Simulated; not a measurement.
Pu+, 93 electrons, occupied as [Rn] 5f6 7s1. Method: scalar-relativistic Kohn-Sham, BLYP, spin-polarised, spherical densities, finite nucleus; open shells are filled with parallel spins first (spin-orbit coupling, left out, can overturn this in heavy ions); Fermi nuclear charge, rms radius 5.8948 fm; computed with a radial shooting solver on a logarithmic mesh with Libxc functionals.

Normalised radial functions P(r) = r R(r), r in bohr:

| r | 6p up | 5f up |
|---|---|---|
| 0.000862 | 0.0018 | 0.0000 |
| 0.001012 | 0.0024 | 0.0000 |
| 0.001187 | 0.0030 | 0.0000 |
| 0.001393 | 0.0039 | 0.0000 |
| 0.001622 | 0.0050 | 0.0000 |
| 0.001903 | 0.0064 | 0.0000 |
| 0.002233 | 0.0083 | 0.0000 |
| 0.002621 | 0.0106 | 0.0000 |
| 0.003076 | 0.0136 | 0.0000 |
| 0.003609 | 0.0174 | 0.0000 |
| 0.004235 | 0.0221 | 0.0000 |
| 0.00497 | 0.0281 | 0.0000 |
| 0.005833 | 0.0354 | 0.0000 |
| 0.006845 | 0.0445 | 0.0000 |
| 0.008032 | 0.0553 | 0.0001 |
| 0.009426 | 0.0682 | 0.0001 |
| 0.01097 | 0.0822 | 0.0002 |
| 0.01288 | 0.0987 | 0.0003 |
| 0.01511 | 0.1163 | 0.0006 |
| 0.01773 | 0.1339 | 0.0010 |
| 0.02081 | 0.1496 | 0.0018 |
| 0.02442 | 0.1610 | 0.0031 |
| 0.02866 | 0.1644 | 0.0053 |
| 0.03363 | 0.1560 | 0.0089 |
| 0.03947 | 0.1319 | 0.0147 |
| 0.04632 | 0.0892 | 0.0239 |
| 0.05435 | 0.0278 | 0.0379 |
| 0.06378 | -0.0478 | 0.0588 |
| 0.07485 | -0.1271 | 0.0887 |
| 0.08714 | -0.1906 | 0.1272 |
| 0.1023 | -0.2250 | 0.1794 |
| 0.12 | -0.2071 | 0.2423 |
| 0.1408 | -0.1270 | 0.3118 |
| 0.1653 | 0.0061 | 0.3789 |
| 0.1939 | 0.1593 | 0.4300 |
| 0.2276 | 0.2806 | 0.4484 |
| 0.2671 | 0.3152 | 0.4171 |
| 0.3134 | 0.2302 | 0.3240 |
| 0.3678 | 0.0364 | 0.1672 |
| 0.4316 | -0.2059 | -0.0427 |
| 0.5065 | -0.4041 | -0.2820 |
| 0.5944 | -0.4695 | -0.5181 |
| 0.6919 | -0.3660 | -0.7074 |
| 0.812 | -0.1007 | -0.8432 |
| 0.9529 | 0.2487 | -0.9013 |
| 1.118 | 0.5803 | -0.8856 |
| 1.312 | 0.8082 | -0.8118 |
| 1.54 | 0.8904 | -0.7011 |
| 1.807 | 0.8347 | -0.5744 |
| 2.121 | 0.6849 | -0.4489 |
| 2.489 | 0.4974 | -0.3360 |
| 2.92 | 0.3202 | -0.2411 |
| 3.427 | 0.1815 | -0.1653 |
| 4.022 | 0.0894 | -0.1073 |
| 4.682 | 0.0392 | -0.0667 |
| 5.494 | 0.0137 | -0.0372 |
| 6.448 | 0.0039 | -0.0187 |
| 7.566 | 0.0009 | -0.0084 |
| 8.879 | 0.0001 | -0.0032 |
| 10.42 | 0.0000 | -0.0010 |
| 12.23 | 0.0000 | -0.0003 |

6p up: eigenvalue -29.157 eV, 4 radial nodes at r = 0.0578, 0.164, 0.377, 0.852 bohr, <r> = 1.77 bohr, 90 % of the charge inside 2.56 bohr. 5f up: eigenvalue -8.867 eV, 1 radial node at r = 0.419 bohr, <r> = 1.40 bohr, 90 % of the charge inside 2.30 bohr.

Cost: the run behind this took 0.48 s (wall time) on one thread (processor not recorded).
